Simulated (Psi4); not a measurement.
The Psi4 input:
```
memory 2 GB

molecule mol {
1 2
P    -0.000000   -0.000000   -0.984938
P     0.000000    0.000000    0.984938
}

set {
  basis def2-svp
  reference uks
}

energy('pbe0')
print_variables()
```

Task: Estimate the <S^2> that PBE0/def2-SVP (Psi4 1.11) returns for this input.

Result: 0.753

Task: What is the computed nuclear repulsion energy (PBE0/def2-SVP)?

Result: 60.4428 Eh

Task: Predict the number of basis functions from PBE0/def2-SVP.

Result: 36

The <S^2> belongs to the state on which the SCF converged, which isn't shown to be the lowest. The nuclear repulsion follows from the geometry alone, and the number of basis functions from the elements and the basis set.
